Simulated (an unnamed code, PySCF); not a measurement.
C5H5In, singlet, at a GFN2-xTB geometry (such geometries of metal compounds can be far from the true shape) (all electrons, no relativity). Base run: CASSCF(4,5)/STO-3G run with PySCF.

Here is a job for PySCF.
```python
from pyscf import gto, scf, mcscf
import numpy

mol = gto.Mole()
mol.atom = '''
    In    0.684730    0.069084   -0.690109
    C    -0.473390   -1.128932    1.322078
    C    -1.472174   -0.979509    0.346037
    C    -1.745988    0.391442    0.211597
    C    -0.916430    1.089312    1.104549
    C    -0.129921    0.149670    1.790864
    H    -0.124106   -2.066287    1.730164
    H    -2.021373   -1.782446   -0.123899
    H    -2.541503    0.821778   -0.379279
    H    -0.965695    2.147436    1.316952
    H     0.528339    0.362514    2.620659
'''
mol.basis = 'sto-3g'
mol.charge = 0
mol.spin = 0
mol.verbose = 4
mol.build()

mf = scf.RHF(mol)
mf.kernel()
mc = mcscf.CASSCF(mf, 5, 4)
mc.fix_spin_(ss=0.0)
mc.kernel()
occ = numpy.linalg.eigvalsh(mc.fcisolver.make_rdm1(mc.ci, mc.ncas, mc.nelecas))[::-1]
ss = mc.fcisolver.spin_square(mc.ci, mc.ncas, mc.nelecas)[0]
print('natural occupations', occ.round(4), ' <S^2>', round(ss, 4))
```

Programs used: unnamed code, PySCF; a row that names a program was run with it.

Variants of this job, named by their change:

```csv
change,ΔE vs base (mEh),natural occupations,<S^2> of the state
base,0.000,1.96 1.92 0.05 0.04 0.03,0.00
"active space = 8 electrons, 9 orbitals",-67.240,1.96 1.92 1.92 1.91 0.08 0.08 0.05 0.05 0.02,0.00
state_average = 2 states,…,-,-
start = MP2 natural orbitals,-7.258,1.94 1.94 0.07 0.04 0.01,0.00
"active space = 10 electrons, 9 orbitals",…,…,0.00
code = unnamed,-7.245,-,-
conv_tol = 1e-5,0.010,1.96 1.92 0.05 0.04 0.03,0.00
orbitals = fixed (CASCI); correction = SC-NEVPT2,…,…,0.00
solver = newton,0.000,1.96 1.92 0.05 0.04 0.03,0.00
"active space = 8 electrons, 7 orbitals",-35.408,1.97 1.95 1.94 1.94 0.07 0.07 0.05,0.00
fix_spin_ = off,0.000,1.96 1.92 0.05 0.04 0.03,0.00
```

### Question
Some entries are withheld; supply them.

### Answer

- state_average = 2 states, ΔE vs base (mEh): 5.875
- active space = 10 electrons, 9 orbitals, ΔE vs base (mEh): -55.157
- active space = 10 electrons, 9 orbitals, natural occupations: 2.00 1.97 1.93 1.93 1.92 0.07 0.07 0.05 0.05
- orbitals = fixed (CASCI); correction = SC-NEVPT2, ΔE vs base (mEh): -290.2
- orbitals = fixed (CASCI); correction = SC-NEVPT2, natural occupations: 1.98 1.93 0.04 0.04 0.02

Active orbitals are taken around the Fermi level unless the row says otherwise; CASSCF can end in different local minima, and two programs can end on different orbitals. State-averaged rows give the lowest state.
